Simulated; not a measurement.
Values are calculated unless marked as measured or tabulated.
Species: Np76+. Configuration: [Ne] 3s2 3p5. Code: a radial shooting solver on a logarithmic mesh with Libxc functionals. Model: non-relativistic Kohn-Sham, PBE, spin-polarised, spherical densities, point nucleus; open shells are filled with parallel spins first (spin-orbit coupling, left out, can overturn this in heavy ions); relativity is left out, which matters for an element this heavy.

Normalised radial functions P(r) = r R(r), r in bohr:

```
   r/bohr * 3p up (the largest magnitude, 2.91, reaches the edge; | marks zero)
0.0006021                             *
0.0007472                             *
0.0009274                             *
 0.001151                             *
 0.001429                             *
 0.001773                             *
   0.0022                             *
 0.002753                             |*
 0.003417                             |*
  0.00424                             |*
 0.005263                             | *
 0.006531                             |  *
 0.008106                             |   *
  0.01006                             |    *
  0.01259                             |      *
  0.01562                             |        *
  0.01939                             |           *
  0.02406                             |             *
  0.02986                             |               *
  0.03706                             |               *
    0.046                             |             *
  0.05755                             |       *
  0.07142                           * |
  0.08864                *            |
     0.11      *                      |
   0.1365  *                          |
   0.1695    *                        |
   0.2103            *                |
   0.2631                     *       |
   0.3266                          *  |
   0.4053                            *|
    0.503                             *
```

3p up: eigenvalue -9800.7 eV, 1 radial node at r = 0.0687 bohr, <r> = 0.148 bohr, 90 % of the charge inside 0.219 bohr.

Time and hardware: the run behind this took 0.09 s (wall time) on one thread (processor not recorded).
